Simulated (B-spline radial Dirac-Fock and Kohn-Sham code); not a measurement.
## Photoemission from Cm³⁺ at 7880 eV, detector at θ = 60°, φ = 180°

System: curium as Cm³⁺, configuration [Rn] 5f7. These are calculated numbers from a radial atomic solver; the model is Dirac-Hartree-Slater photoionisation with a Latter tail; cross sections with all multipoles, angular parameters from the dipole term and its interference with E2. Thresholds are orbital energies of the model. For linearly polarised light dσ/dΩ = σ/(4π) [1 + β P₂(cos θ) + (δ + γ cos²θ) sin θ cos φ], with θ from the polarisation vector and φ the angle between the beam and the projection of the electron momentum on the plane normal to the polarisation. The dipole factor is 1 + βP₂ and the non-dipole term is the rest of the bracket. Open shells are filled statistically over j.

```tsv
subshell	threshold (eV)	σ (kb)	β	γ	δ	dipole factor	non-dipole term	dσ/dΩ (kb/sr)
3s	6339.1	7.60	1.70	1.28	-0.002	0.788	-0.276	0.310
3p1/2	5972.2	11.6	1.40	0.38	0.026	0.825	-0.104	0.668
3p3/2	4854.3	26.4	1.50	-0.06	0.017	0.812	-0.002	1.70
3d3/2	4262.5	28.0	1.23	0.18	0.105	0.846	-0.129	1.60
3d5/2	4040.3	36.1	1.24	0.36	0.096	0.845	-0.161	1.97
4s	1690.0	2.65	1.77	0.23	-0.008	0.779	-0.044	0.155
4p1/2	1519.3	3.52	1.68	0.01	-0.013	0.790	+0.009	0.224
4p3/2	1219.8	7.03	1.73	0.00	0.018	0.784	-0.015	0.431
4d3/2	945.0	5.71	1.42	0.64	0.091	0.822	-0.217	0.275
4d5/2	890.4	7.37	1.31	0.75	0.090	0.836	-0.241	0.349
4f5/2	527.2	1.55	0.94	1.32	0.286	0.882	-0.533	0.0432
4f7/2	512.3	1.87	0.90	1.34	0.294	0.887	-0.544	0.0512
5s	409.8	0.748	1.78	0.11	-0.008	0.778	-0.016	0.0454
5p1/2	340.3	0.917	1.71	0.03	-0.013	0.786	+0.005	0.0577
5p3/2	264.9	1.75	1.76	0.04	0.019	0.780	-0.026	0.105
5d3/2	161.7	1.17	1.45	0.72	0.086	0.819	-0.230	0.0546
5d5/2	150.3	1.49	1.31	0.82	0.088	0.836	-0.253	0.0689
5f5/2	38.50	0.0924	0.94	1.33	0.279	0.883	-0.529	0.00261
5f7/2	36.90	0.109	0.89	1.34	0.288	0.889	-0.540	0.00302
6s	85.91	0.159	1.78	0.08	-0.008	0.778	-0.010	0.00969
6p1/2	64.68	0.167	1.72	0.04	-0.013	0.786	+0.003	0.0105
6p3/2	51.63	0.290	1.76	0.06	0.019	0.779	-0.029	0.0173
```
